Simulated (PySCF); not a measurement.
A series of related molecules.

All values: wB97X-D/def2-SVPD (PySCF) at PBE0-D3(BJ)/def2-SVP geometries, gas phase, one conformer each. Core orbitals are frozen in the response; Δα² is half the sum of the squared differences of the principal polarisabilities. The calculation is non-relativistic, for germanium too.

Question: Rank by vertical ionisation energy (ΔSCF), lowest first.
A. `[GeH2]([CH2]F)[C](O)=O`
B. `CC(C)[O][GeH2][C](=O)O`
C. `C[C](=O)[GeH2][C](=O)O`
D. `O=[C](O)[GeH2][N]1CCCC1`

Answer: D (8.17 eV), C (9.16 eV), B (9.65 eV), A (10.27 eV).

Question: Rank by mean static polarisability, lowest first.
A. `O=[C](O)[GeH2][CH2]F`
B. `O=[C](O)[GeH2][CH2]Cl`
C. `C[C](=O)[GeH2][C](=O)O`
D. `O=[C](O)[GeH3]`
E. `O=[C](O)[GeH2][N]1CCCC1`
F. `C=[N][GeH2][C](=O)O`

Answer: D (7.74 Å³), A (9.45 Å³), F (10.26 Å³), B (11.23 Å³), C (11.65 Å³), E (15.17 Å³).

Question: Rank by HOMO energy, lowest first.
A. `CC(C)[O][GeH2][C](=O)O`
B. `O=[C](O)[GeH2][CH2]F`
C. `O=[C](O)[GeH2][N]1CCCC1`
D. `[N](=C)[GeH2][C](O)=O`

Answer: B (-9.90 eV), A (-9.50 eV), D (-8.85 eV), C (-8.19 eV).

All values together:

| SMILES | change | formula | μ (D) | HOMO (eV) | LUMO (eV) | α (Å³) | Δα (Å³) | electrons | α per electron (Å³) | ΔSCF removal energy (eV) |
| --- | --- | --- | --- | --- | --- | --- | --- | --- | --- | --- |
| O=[C](O)[GeH3] | parent | CH4GeO2 | 1.54 | -9.88 | 1.14 | 7.74 | 2.32 | 58 | 0.133 | 10.33 |
| CC(C)[O][GeH2][C](=O)O | H on Ge replaced by OiPr | C4H10GeO3 | 1.61 | -9.50 | 1.09 | 13.38 | 3.55 | 90 | 0.149 | 9.65 |
| O=[C](O)[GeH2][CH2]F | H on Ge replaced by CH2F | C2H5FGeO2 | 1.94 | -9.90 | 1.07 | 9.45 | 2.22 | 74 | 0.128 | 10.27 |
| C=[N][GeH2][C](=O)O | H on Ge replaced by N=CH2 | C2H5GeNO2 | 1.38 | -8.85 | 0.95 | 10.26 | 4.21 | 72 | 0.143 | 9.12 |
| O=[C](O)[GeH2][CH2]Cl | H on Ge replaced by CH2Cl | C2H5ClGeO2 | 1.80 | -9.92 | 1.01 | 11.23 | 1.19 | 82 | 0.137 | 10.21 |
| O=[C](O)[GeH2][N]1CCCC1 | H on Ge replaced by N-pyrrolidinyl | C5H11GeNO2 | 1.70 | -8.19 | 1.11 | 15.17 | 2.59 | 96 | 0.158 | 8.17 |
| C[C](=O)[GeH2][C](=O)O | H on Ge replaced by COCH3 | C3H6GeO3 | 2.20 | -8.93 | 0.44 | 11.65 | 3.34 | 80 | 0.146 | 9.16 |

Conformers: `[O:1]=[C:2]([OH:3])[GeH3:4]` with O1–C2–O3–H 0°; `[CH3:1][CH:2]([CH3:3])[O:4][GeH2:5][C:6](=[O:7])[OH:8]` with C1–C2–O4–Ge5 -128°, C2–O4–Ge5–C6 66°, O4–Ge5–C6–O7 177°, Ge5–C6–O8–H 180°; `[O:1]=[C:2]([OH:3])[GeH2:4][CH2:5][F:6]` with O1–C2–O3–H 0°, O1–C2–Ge4–C5 35°, C2–Ge4–C5–F6 71°; `[CH2:1]=[N:2][GeH2:3][C:4](=[O:5])[OH:6]` with C1–N2–Ge3–C4 -1°, N2–Ge3–C4–O5 9°, Ge3–C4–O6–H 180°; `[O:1]=[C:2]([OH:3])[GeH2:4][CH2:5][Cl:6]` with O1–C2–O3–H 0°, O1–C2–Ge4–C5 52°, C2–Ge4–C5–Cl6 65°; `[O:1]=[C:2]([OH:3])[GeH2:4][N:5]1[CH2:6][CH2:7][CH2:8][CH2:9]1` with O1–C2–O3–H 0°, O1–C2–Ge4–N5 -89°, C2–Ge4–N5–C6 69°, Ge4–N5–C6–C7 174°, N5–C6–C7–C8 24°, C6–C7–C8–C9 0°, C7–C8–C9–N5 -25°; `[CH3:1][C:2](=[O:3])[GeH2:4][C:5](=[O:6])[OH:7]` with C1–C2–Ge4–C5 -56°, C2–Ge4–C5–O6 39°, Ge4–C5–O7–H 180°.

Q: Give the shifts from the parent, `O=[C](O)[GeH3]`.

A: 
| SMILES | change in μ (D) | change in HOMO (eV) | change in LUMO (eV) | change in mean α (Å³) | change in ionisation energy (eV) |
| --- | --- | --- | --- | --- | --- |
| CC(C)[O][GeH2][C](=O)O | +0.07 | +0.38 | -0.05 | +5.64 | -0.68 |
| O=[C](O)[GeH2][CH2]F | +0.40 | -0.02 | -0.07 | +1.71 | -0.06 |
| C=[N][GeH2][C](=O)O | -0.16 | +1.03 | -0.19 | +2.52 | -1.21 |
| O=[C](O)[GeH2][CH2]Cl | +0.26 | -0.04 | -0.13 | +3.49 | -0.12 |
| O=[C](O)[GeH2][N]1CCCC1 | +0.16 | +1.69 | -0.03 | +7.43 | -2.16 |
| C[C](=O)[GeH2][C](=O)O | +0.66 | +0.95 | -0.70 | +3.91 | -1.17 |

Q: By how much does the ΔSCF value exceed −ε(HOMO) over the species that have both?

A: By -0.03 to 0.44 eV, 0.25 eV on average, over 7 species.

Timing: 7 timed runs behind this (TDDFT wB97X-D/def2-SVPD; inputs of 8 to 20 atoms) took 27 s to 5 min of wall time each (median 2.7 min), on one thread of Arm Neoverse N1 or Arm Neoverse V2 (where recorded). Some hosts were shared with other jobs.
